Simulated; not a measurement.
Pd3+, 43 electrons, occupied as [Kr] 4d7.

Method: Dirac Kohn-Sham, BLYP, spin-unpolarised, spherical densities, finite nucleus; open shells are shared between the two j in proportion to 2j + 1; Fermi nuclear charge, rms radius 4.5318 fm; computed with a radial shooting solver on a logarithmic mesh with Libxc functionals.

Energy parts (eV):
part                       energy
total                 -137283.031
kinetic                143399.114
electron-nucleus      -331003.597
Hartree                 54224.964
exchange-correlation    -3903.512

Orbitals (lengths in bohr, moments of r in powers of bohr; <r^-3> diverges for s and p1/2):
orbital  occ.  eigenvalue (eV)  <r^-3>     <r^2>   <1/r>
1s1/2       2        -24197.36       -  0.001371   48.24
2s1/2       2        -3567.829       -   0.02250   11.09
2p1/2       2        -3312.819       -   0.01685   11.07
2p3/2       4        -3153.338    3253   0.01818   10.43
3s1/2       2        -677.0801       -    0.1646   3.862
3p1/2       2        -576.4339       -    0.1603   3.767
3p3/2       4        -548.6334   576.2    0.1696   3.612
3d3/2       4        -370.3217   87.79    0.1510   3.444
3d5/2       6        -364.7762   82.86    0.1538   3.404
4s1/2       2        -125.8692       -    0.9944   1.477
4p1/2       2         -94.4197       -     1.151   1.360
4p3/2       4         -89.7999   95.83     1.219   1.312
4d3/2     2.8         -41.8516   9.357     2.004   1.021
4d5/2     4.2         -41.2754   8.760     2.046   1.010
5s1/2       0         -30.8522       -     6.457  0.5390
5p1/2       0         -23.9223       -     8.492  0.4663
5p3/2       0         -23.3411   12.18     8.870  0.4551

The highest occupied level is 4d5/2 at -41.275 eV. For comparison, the ionisation energy in NIST's Atomic Spectra Database is 46 eV (theoretical). In exact Kohn-Sham theory the highest level is minus the ionisation energy, but local and semilocal functionals leave it too shallow, through self-interaction and a potential that decays too fast; potentials with the right tail come closer. The electron density at the nucleus is 1.328e+05 e/bohr^3.

Beside tabulated values, note that spin-unpolarised runs miss the spin-polarisation part of the exchange energy of open shells.

Time and hardware: the calculation behind this needed 0.15 s of wall time on one thread (processor not recorded).
